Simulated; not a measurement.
Tb II, configuration [Kr] 4d10 4f9 5s1 5p6 6s1 5d1 (not the ground configuration).

All-electron calculation, Dirac Kohn-Sham, PBEsol, spin-unpolarised, spherical densities, point nucleus; open shells fill j = l - 1/2 first. Program: a radial shooting solver on a logarithmic mesh with Libxc functionals.

Energy parts (eV):
| part | energy |
|---|---|
| total | -318727.54 |
| kinetic | 348597.93 |
| electron-nucleus | -784187.81 |
| Hartree | 123744.83 |
| exchange-correlation | -6882.49 |

Orbitals (lengths in bohr, moments of r in powers of bohr; r(max) is where P^2 peaks; r(90%) holds 90 % of the orbital's charge):
\begin{tabular}{lrrrrrr}
orbital & occ. & eigenvalue (eV) & r(90%) & <1/r> & <r^2> & r(max) \\ \hline
1s1/2 & 2 & -51795.15 & 0.0389 & 73.10 & 0.0006318 & 0.01364 \\
2s1/2 & 2 & -8589.987 & 0.142 & 17.47 & 0.009832 & 0.07769 \\
2p1/2 & 2 & -8163.935 & 0.125 & 17.45 & 0.007127 & 0.05860 \\
2p3/2 & 4 & -7417.736 & 0.134 & 15.35 & 0.008357 & 0.06452 \\
3s1/2 & 2 & -1912.324 & 0.351 & 6.375 & 0.06543 & 0.2200 \\
3p1/2 & 2 & -1727.093 & 0.344 & 6.291 & 0.06083 & 0.2073 \\
3p3/2 & 4 & -1573.070 & 0.362 & 5.758 & 0.06785 & 0.2198 \\
3d3/2 & 4 & -1253.903 & 0.334 & 5.639 & 0.05396 & 0.1743 \\
3d5/2 & 6 & -1220.285 & 0.340 & 5.507 & 0.05591 & 0.1778 \\
4s1/2 & 2 & -386.4761 & 0.779 & 2.663 & 0.3316 & 0.5052 \\
4p1/2 & 2 & -313.9559 & 0.805 & 2.556 & 0.3484 & 0.5090 \\
4p3/2 & 4 & -279.6509 & 0.849 & 2.373 & 0.3874 & 0.5358 \\
4d3/2 & 4 & -160.2462 & 0.930 & 2.152 & 0.4438 & 0.5424 \\
4d5/2 & 6 & -154.0540 & 0.946 & 2.107 & 0.4593 & 0.5511 \\
4f5/2 & 6 & -13.3214 & 1.51 & 1.538 & 1.008 & 0.5531 \\
4f7/2 & 3 & -12.5213 & 1.54 & 1.516 & 1.050 & 0.5584 \\
5s1/2 & 1 & -56.9797 & 1.90 & 1.014 & 1.948 & 1.178 \\
5p1/2 & 2 & -37.1852 & 2.16 & 0.8933 & 2.477 & 1.285 \\
5p3/2 & 4 & -32.5999 & 2.31 & 0.8291 & 2.819 & 1.364 \\
5d3/2 & 1 & -8.5634 & 3.98 & 0.5185 & 7.542 & 1.895 \\
5d5/2 & 0 & -8.2428 & 4.09 & 0.5042 & 7.951 & 1.942 \\
6s1/2 & 1 & -9.4112 & 5.22 & 0.3503 & 14.59 & 3.171 \\
6p1/2 & 0 & -6.0297 & 6.51 & 0.2814 & 22.35 & 3.874 \\
6p3/2 & 0 & -5.6017 & 6.85 & 0.2662 & 24.85 & 4.098 \\
\end{tabular}

The highest occupied level is 5d3/2 at -8.563 eV. Summed over all electrons, <r^2> = 58.09 bohr^2, which gives a Langevin (diamagnetic) susceptibility term of -46 x 10^-6 cm^3/mol. The density falls to 0.001 e/bohr^3 at r = 4.57 bohr.

Run time: the run behind this took 0.26 s of wall time on one thread (processor not recorded).
